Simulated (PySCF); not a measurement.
## SMILES C[O][Bi]([O]C)[O]C, C$_{3}$H$_{9}$BiO$_{3}$: shieldings with and without spin–orbit coupling

Bonds: Bi1-O2, Bi1-O7, Bi1-O12, O2-C3, O7-C8, O12-C13. C3 carries H4, H5, H6; C8 carries H9, H10, H11; C13 carries H14, H15, H16.

Calculated values (PySCF integrals, density fitting): GIAO shieldings, PBE0/pcSseg-1 (x2c-TZVPall-2c with s functions decontracted on Bi), isolated molecule, finite nuclei, structure from PBE0-D3(BJ)/def2-SVP.

Equivalent atoms are averaged.

Isotropic shieldings, scalar-relativistic X2C:
```tsv
atoms	σ (ppm)
Bi1	4469
O2/O7/O12	207.4
C3/C8/C13	130.5
H4/H5/H6/H9/H10/H11/H14/H15/H16	27.34
```

Problem. What does spin–orbit coupling add to each value?

Solution. 
| atoms | place against the nearest atom past Zn | spin change | σ, full (ppm) |
| --- | --- | --- | --- |
| Bi1 | itself | +2161 | 6630 |
| O2/O7/O12 | bonded | -2.9 | 204.5 |
| C3/C8/C13 | 2 bonds away | +2.1 | 132.6 |
| H4/H5/H6/H9/H10/H11/H14/H15/H16 | 3 bonds away | -1.54 | 25.81 |

Spin change: spin–orbit X2C less spin-free X2C; at a heavy nucleus it also holds the spin-dependent field terms, which shield all compounds of the element alike (a few ppm at F already). Among H and C the largest spin change is at C3/C8/C13 (2 bonds away): shielded by 2.1 ppm, so its chemical shift falls against a spin-free estimate.

Problem. How much does spin–orbit coupling lower the total energy, and what happens to the HOMO–LUMO gap?

Solution. With screened-nuclear spin–orbit coupling the energy falls by 729.7 eV, nearly all of it in the cores of the heavy atoms; the gap goes from 6.65 to 6.02 eV.

Timing: of two timed runs behind this (inputs of 16 atoms), the shorter took 2.1 min of wall time and the longer 6.5 min, on one thread of Intel Xeon Platinum 8488C. The hosts were shared with other jobs.
